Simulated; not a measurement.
## Molecular dynamics of BClFH3O

The input (input.yaml):

```yaml
crystal:
  periodic: [false, false, false]
  atoms:
    - { symbol: B, position_ang: [-0.021483, 0.231013, 0.075614] }
    - { symbol: F, position_ang: [0.195044, -0.007171, 1.676503] }
    - { symbol: Cl, position_ang: [1.370129, -0.44234, -0.811102] }
    - { symbol: O, position_ang: [-1.302687, -0.018306, -0.287143] }
    - { symbol: H, position_ang: [-1.385968, -0.756656, -0.89797] }
    - { symbol: H, position_ang: [0.150845, 1.540054, 0.315478] }
    - { symbol: H, position_ang: [0.221222, 1.070309, 1.25132] }
basis:
  gaussian: { orbitals: def2-SVP }
hamiltonian:
  xc: pbe0
  dispersion: d4
md:
  timestep: 0.5
  n_steps: 200
  ensemble: nve
  temperature: 300.0
  initial_velocities: maxwell_boltzmann
  seed: 9702
```

Run as:

```bash
$ dft run input.yaml --threads 1 --pin off --max-ram 2048MiB --backend cpu --events-out ev --progress --plain --runs-dir out
```

It starts at the highest image of a converged band. Of that band: The profile has 2 maxima (images 2, 6) with wells between them (image 3): this band takes more than one step, which may be the mechanism or a detour left from its start path. A structure lower than the first end lies on the path between it and the top, so the climb from that side starts below the end, which may itself be a saddle point or a shallow side well. Neighbouring images differ by up to 1.6 eV, so the band resolves the path poorly. A vibrational analysis at the climbing image gives one clearly imaginary mode, 1145i cm⁻¹: a first-order saddle point.

Output, in part (step lines, the closing report, with atoms numbered from 0):

```
md step     0: t =     0.00 fs  T =   300.0 K  F+E_penalty+E_count = -17995.33536908 eV  E_kin = 0.193890 eV  conserved = -17995.14147909 eV  (25 SCF iters)
[... lines left out ...]
Total energy: -17996.01093366 eV, -661.3412036778 hartree
Atom 0 at    -0.269436     0.225845    -1.416137 Å, force     0.250388    -0.333178    -0.782347 eV/Å
Atom 1 at     0.338646    -0.236221     2.886995 Å, force    -0.408996     0.968697    -0.266051 eV/Å
Atom 2 at     1.362332    -0.351147    -0.885155 Å, force    -0.637817     0.349777    -0.225463 eV/Å
Atom 3 at    -1.295882     0.208121    -0.556050 Å, force     0.204145     0.242679    -0.180341 eV/Å
Atom 4 at    -1.044642    -0.017676     0.349082 Å, force     0.082173    -0.044574     0.072580 eV/Å
Atom 5 at    -0.445349     0.540122    -2.624763 Å, force     0.178520    -0.219461     1.271621 eV/Å
Atom 6 at     0.594844    -1.097249     2.999907 Å, force     0.331587    -0.963940     0.110001 eV/Å
Dipole moment:     0.006627    -0.361756     0.353258 e Å
```

The steps, from the saved trajectory:

```csv
time (fs),T (K),potential energy less start (eV),conserved less start (meV/atom)
0,300,0.000,0.00
3,176,0.081,0.08
6,124,0.114,0.06
9,140,0.104,0.06
12,192,0.071,0.10
15,445,-0.093,0.02
18,591,-0.188,0.07
21,794,-0.319,0.02
24,1011,-0.460,-0.03
27,1096,-0.514,0.10
30,1228,-0.600,0.01
33,1248,-0.613,0.01
36,1309,-0.653,-0.04
39,1261,-0.620,0.12
42,1369,-0.691,0.00
45,1316,-0.656,0.03
48,1319,-0.659,-0.02
51,1221,-0.595,0.13
54,1282,-0.635,0.02
57,1268,-0.626,0.00
60,1270,-0.627,-0.05
63,1151,-0.549,0.13
66,1240,-0.607,0.03
69,1279,-0.633,-0.01
72,1323,-0.661,-0.02
75,1262,-0.621,0.12
78,1280,-0.633,0.05
81,1333,-0.668,-0.04
84,1340,-0.672,-0.02
87,1240,-0.607,0.09
90,1186,-0.572,0.05
93,1238,-0.607,-0.04
96,1262,-0.622,0.05
99,1342,-0.673,0.07
```

All steps were run. The conserved energy stayed within 0.15 meV per atom of its start (net change 0.021 meV per atom), so the integration is sound. The kinetic energy rose, since the run started high on the potential surface and went downhill. It ends in pieces (BClH2O + FH), so much of that is their flight and rotation, not heat. A run of 0.1 ps of so small a system gives no equilibrium averages. The orbitals stay closed-shell, which can raise the energy where a bond breaks towards radicals; this wasn't checked here.

Between its relaxed ends the band would form B1–H6, F2–H7 and break B1–F2, H6–H7. These pairs go: B1–H6 1.34 → 1.26 Å, F2–H7 1.16 → 0.91 Å, B1–F2 1.63 → 4.37 Å, H6–H7 1.05 → 5.95 Å. In the last frame they stand as after the step (other bonds may differ from the relaxed reactants and products). It ends as BClH2O + FH. Pairs count as bonded within 1.25 times the sum of covalent radii (0.12 Å more for H–H).

Last frame:

```xyz
7
Properties=species:S:1:pos:R:3
B -0.269 0.226 -1.416
F 0.339 -0.236 2.887
Cl 1.362 -0.351 -0.885
O -1.296 0.208 -0.556
H -1.045 -0.018 0.349
H -0.445 0.540 -2.625
H 0.595 -1.097 3.000
```

The run took 7.8 min on 1 thread of Arm Neoverse V1 (shared host), peak memory 0.16 GiB.
